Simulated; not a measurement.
Ligand exchange: Sn(CH3)(NH2) + C3H9AlS → Sn(CH3)(SH) + C3H10AlN

Species: Sn(CH3)(NH2), singlet; C3H9AlS `C[CH](C)[AlH][SH]`, singlet; Sn(CH3)(SH), singlet; C3H10AlN `C[CH](C)[AlH][NH2]`, singlet. The partners trade NH2 for SH: Sn–NH2 and Al–SH bonds give way to Sn–SH and Al–NH2.

Shapes, held fixed at every level: PBE0-D4/def2-TZVP. Flexible molecules stand in one conformer, not always the lowest. Programs: an electronic-structure code. The zero-point and thermal change to 298 K, harmonic and unscaled (PBE0-D4/def2-TZVP), is +0.6 kJ/mol.

| level | kind | ΔH(298 K) (kJ/mol) | less CCSD(T)/def2-TZVPP |
| --- | --- | --- | --- |
| PBE-D4/def2-TZVPP | GGA | -34.7 | -2.3 |
| r2SCAN-D4/def2-TZVPP | meta-GGA | -35.8 | -3.4 |
| BHLYP-D4/def2-TZVPP | global hybrid | -41.7 | -9.3 |
| wB97M-V/def2-TZVPP | range-separated hybrid | -35.2 | -2.8 |
| MP2/def2-SVP | perturbation theory | -33.6 | -1.2 |
| CCSD(T)/def2-SVP | coupled cluster or CI | -35.1 | -2.7 |
| CCSD/def2-TZVPP | coupled cluster or CI | -34.0 | -1.6 |
| CCSD(T)/def2-TZVPP | coupled cluster or CI | -32.4 | 0.0 |

The highest level, CCSD(T)/def2-TZVPP, gives ΔH(298 K) = -32.4 kJ/mol; the levels span -41.7 to -32.4. The column of differences is taken from that level and isn't an error. No measured value is set beside it here. For atoms past krypton def2 sets carry core potentials with scalar relativity. Outer-core shells of Sn are correlated, in sets that cover them unevenly.

Time and hardware: 28 timed runs behind this (inputs of 7 to 15 atoms) took 1.3 s to 15 min of wall time each (median 7.8 s), on 2 to 4 threads of AMD EPYC 7R13 or Arm Neoverse V1 (where recorded), plus one NVIDIA H100 GPU for 6 of the runs. Some hosts and some GPUs were shared with other jobs. The program was a development build.
